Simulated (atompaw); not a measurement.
# Scattering properties, PAW (atompaw) potential for Li

atompaw 4.2.0.5 input, output lines left out:

```
Li 3
LDA-PW loggrid 1500 logderivrange -6 5 276
2 2 0 0 0 0
2 0 0
2 1 1
0 0 0
v
v
v
2
3.00 2.25 2.85 2.75
n
y
1.65
n
y
0.35
n
custom rrkj gramschmidtortho gaussian
bessel
0.75
1.25
3.00
3.00
3.00
```

The phase is arctan(r·u′/u) with u = r·R(r), unwrapped; energies in Ry, scanned from -6 to 5 Ry. A pole is an energy at which the radial function vanishes at the test radius. The pseudo phase is shifted by a multiple of π to meet the all-electron one at the reference energy, and phase errors are pseudo minus all-electron; the curves can meet again beyond the range given. Levels narrower than the energy grid can be missing from the lists of poles. n/a: not evaluated, since a narrow level or a reset projector energy made the automatic matching unsafe.

```csv
channel,radius (bohr),reference energy (Ry),"poles, all-electron","poles, pseudo",unbroken range about the reference energy with phases within 0.05 rad,phase error 1 Ry above the reference energy (rad)
s,3.00,-0.25,0.94,0.96,n/a,n/a
p,3.00,-0.12,"0.85, 4.58","0.85, 4.61",the whole range,-0.000
d,3.00,0.35,2.65,2.73,below 3.8,+0.008
```

Phases in the d channel:

```tsv
E (Ry)	all-electron	pseudo
-6.00	1.438	1.438
-5.52	1.433	1.433
-5.04	1.427	1.427
-4.56	1.420	1.420
-4.08	1.412	1.412
-3.60	1.403	1.403
-3.12	1.391	1.392
-2.64	1.378	1.378
-2.16	1.361	1.361
-1.68	1.338	1.339
-1.20	1.308	1.308
-0.72	1.262	1.262
-0.24	1.185	1.185
0.24	1.026	1.026
0.72	0.551	0.552
1.20	-0.705	-0.696
1.68	-1.280	-1.272
2.16	-1.469	-1.460
2.64	-1.569	-1.557
3.12	-1.645	-1.627
3.60	-1.727	-1.694
4.08	-1.860	-1.783
4.56	-2.245	-1.950
```

The atompaw run behind this took 0.45 s on one thread (processor not recorded).
